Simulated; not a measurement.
Consider the formal exchange of groups at a Ga–N bond: `C[NH][GaH][CH2]F` + `CCN` → `[CH3][GaH][CH2]F` + `CNCN`.

Program: an electronic-structure code. Geometries: PBE0-D4/def2-TZVP. ΔE: electronic, gas phase. CCSD(T)/CBS adds triple-zeta CCSD(T) − MP2 to the extrapolated MP2 energy (def2 sets, frozen cores). DFT in def2-TZVPP. For Ga outer-core shells are correlated without core-valence functions, which leaves a few kJ/mol of doubt a bond. Scalar relativity is left out up to krypton. One conformer a species, not always the lowest.

```json
{"level": "r2SCAN", "ΔE (kJ/mol)": "67.0"}
{"level": "CCSD/def2-TZVPP", "ΔE (kJ/mol)": "69.2"}
{"level": "CCSD(T)/def2-TZVPP", "ΔE (kJ/mol)": "69.8"}
{"level": "HF/def2-QZVPP", "ΔE (kJ/mol)": "67.4"}
```

What does CCSD(T)/CBS give? (Estimate.)

Computed: +71.0 kJ/mol. The listed levels differ from it by -4.0, -1.8, -1.2, -3.6 kJ/mol.

Largest T1 diagnostic among the species: 0.014.

CCSD(T)/CBS has its own doubt, a few kJ/mol and more with outer-core shells, so smaller differences from it don't rank the levels.

Wall-clock times of runs on species here: PBE0-D4/def2-TZVP vibrational analysis (3 runs), 47 s to 5.5 min each. They ran on 2 to 4 threads of Arm Neoverse V1 (where recorded). Some shared hosts; development build.
